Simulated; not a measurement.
Cartesian coordinates (Å):
```xyz
66

S     -3.8062    -3.9798     1.2002
Si    -2.6270    -2.6545    -0.0728
Si    -3.9845    -1.4265    -1.5603
Si    -2.6146     0.0562    -2.7893
Si    -1.3462    -1.4137    -4.1310
Si     0.1007    -2.6630    -2.7473
Si    -1.3750    -4.0346    -1.5142
Si     1.4524    -1.2942    -1.3813
Si     2.8159     0.0734    -2.7353
Si     4.1649     1.5383    -1.4674
Si     2.7988     2.7871    -0.0023
Si     1.5495     4.1506    -1.4685
Si     0.0959     2.7948    -2.7417
Si     1.5746     1.5499    -4.0959
Si    -1.2738     1.4167    -1.4048
Si    -2.6632     2.7589    -0.0518
Si    -1.4364     4.1234     1.4324
Si     0.0312     2.7688     2.6903
Si    -1.4423     1.5034     4.0333
Si    -2.6640     0.0312     2.6520
Si    -4.0287     1.4896     1.3954
Si    -1.2709    -1.3025     1.2972
Si     0.0486    -2.6916     2.6683
Si     1.4926    -1.4370     4.0507
Si     2.7581     0.0477     2.7201
Si     4.1443    -1.4015     1.4766
Si     2.8063    -2.6543    -0.0097
Si     1.5464    -4.0332     1.4340
Si     1.4242     1.4230     1.3435
Si     0.0873     0.0707    -0.0389
H     -4.4504    -2.9609     1.8431
H     -4.5818    -2.4135    -2.5346
H     -5.1138    -0.7307    -0.8516
H     -3.4656     0.9453    -3.6674
H     -2.3122    -2.3860    -4.7665
H     -0.6093    -0.7047    -5.2334
H      0.9944    -3.5342    -3.6004
H     -2.3432    -4.6592    -2.4901
H     -0.6726    -5.1390    -0.7751
H      3.6911    -0.8048    -3.6000
H      5.2775     0.8243    -0.7509
H      4.7892     2.5166    -2.4348
H      3.6619     3.6518     0.8879
H      0.8264     5.2564    -0.7501
H      2.5254     4.7843    -2.4323
H     -0.7827     3.6649    -3.6113
H      0.8690     0.8458    -5.2219
H      2.5557     2.5261    -4.7020
H     -3.5284     3.6202    -0.9432
H     -2.4229     4.7314     2.4018
H     -0.7279     5.2472     0.7280
H      0.8973     3.6386     3.5727
H     -2.4314     2.4693     4.6428
H     -0.7381     0.7923     5.1554
H     -3.5280    -0.8758     3.5009
H     -5.1277     0.7653     0.6676
H     -4.6729     2.4514     2.3663
H     -0.8595    -3.5547     3.5106
H      0.7626    -0.7316     5.1604
H      2.4686    -2.4034     4.6804
H      3.6074     0.9290     3.6075
H      4.7628    -2.3758     2.4516
H      5.2604    -0.6752     0.7778
H      3.6853    -3.5088    -0.8944
H      0.8601    -5.1544     0.7044
H      2.5142    -4.6450     2.4198
```
Charge 0, multiplicity 1.

Problem. Predict the total energy, dipole moment, LUMO, HOMO–LUMO gap and HOMO from CAM-B3LYP-D3(BJ)/def2-SVP // PBE-D3(BJ)/def2-SVP.

Solution. 
```json
{
  "total_energy": "-8812.9957 Ha",
  "dipole_moment": "1.05 D",
  "LUMO": "-0.71 eV",
  "HOMO–LUMO gap": "7.26 eV",
  "HOMO": "-7.96 eV"
}
```
